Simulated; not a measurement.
The numbers below are computed, except where a source is named.
Problem. Coulomb parameter of the 4f shell of the terbium ion Tb+ in the model configuration [Xe] 4f9 6s1, as a second difference U = [E(n + 0.5) + E(n - 0.5) - 2 E(n)] / (0.5)^2 with all orbitals relaxed. "Bare": the charge of the atom changes with n. "Screened": the 6s shell takes up the change at fixed total charge, which measures U(4f,4f) + U(6s,6s) - 2 U(4f,6s). Code: a radial shooting solver on a logarithmic mesh with Libxc functionals. Model: Dirac Kohn-Sham, PBE, spin-unpolarised, spherical densities, finite nucleus; open shells are shared between the two j in proportion to 2j + 1; Fermi nuclear charge, rms radius 5.06 fm. Estimate both.

Solution. U(bare) = 14.124 eV, U(screened by 6s) = 5.695 eV.

Run times: 5 timed runs behind this took 0.15 to 0.19 s of wall time each (median 0.17 s), on one thread (processor not recorded).
